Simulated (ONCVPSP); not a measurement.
**Pu: what ONCVPSP 4.0.1 does with a changed input**

Command:

```bash
oncvpsp.x < Pu.dat > Pu.out
```

Input:

```
# ATOM AND REFERENCE CONFIGURATION
# atsym  z   nc   nv     iexc    psfile
  Pu 94.00   13    4  -116133      upf
#
#   n    l    f
    1    0    2.00
    2    0    2.00
    2    1    6.00
    3    0    2.00
    3    1    6.00
    3    2   10.00
    4    0    2.00
    4    1    6.00
    4    2   10.00
    4    3   14.00
    5    0    2.00
    5    1    6.00
    5    2   10.00
    5    3    6.00
    6    0    2.00
    6    1    6.00
    7    0    2.00
#
# PSEUDOPOTENTIAL AND OPTIMIZATION
# lmax
    2
#
#   l,   rc,      ep,       ncon, nbas, qcut
    0    2.30    0.00    5    9    5.90
    1    1.65    0.00    4    7    5.00
    2    2.30    0.04    4    8    4.20
    3    1.80    0.00    4    8    8.40
#
# LOCAL POTENTIAL
# lloc, lpopt,  rc(5),   dvloc0
    4    1    1.35    2.00
#
# VANDERBILT-KLEINMAN-BYLANDER PROJECTORs
# l, nproj, debl
    0    3    3.40
    1    2    3.60
    2    1    1.80
    3    3    3.40
#
# MODEL CORE CHARGE
# icmod, fcfact, rcfact
    3    5.25    1.35
#
# LOG DERIVATIVE ANALYSIS
# epsh1, epsh2, depsh
   -3.00    5.00    0.02
#
# OUTPUT GRID
# rlmax, drl
    6.00    0.01
#
# TEST CONFIGURATIONS
# ncnf
    4
# nvcnf
#   n    l    f
    4
    5    3    6.00
    6    0    2.00
    6    1    6.00
    7    0    1.00
#
    4
    5    3    6.00
    6    0    2.00
    6    1    6.00
    7    0    0.00
#
    4
    5    3    5.00
    6    0    2.00
    6    1    6.00
    7    0    0.00
#
    4
    5    3    7.00
    6    0    2.00
    6    1    6.00
    7    0    0.00
#
```

This is an input that runs to its end, with one change: lmax lowered by one with the lists unchanged. The unchanged file is no sound one. Note: no bound ghost flagged; GHOST(+) flagged for s at 115.3 eV, p at 181.6 eV.

**Question.** How does the run end?

**Answer.** The program refuses the input: "Read ERROR, input data file line 32".

```
ONCVPSP  (Optimized Norm-Conservinng Vanderbilt PSeudopotential)
scalar-relativistic version 4.0.1

Read ERROR, input data file line  32
Program will stop
```
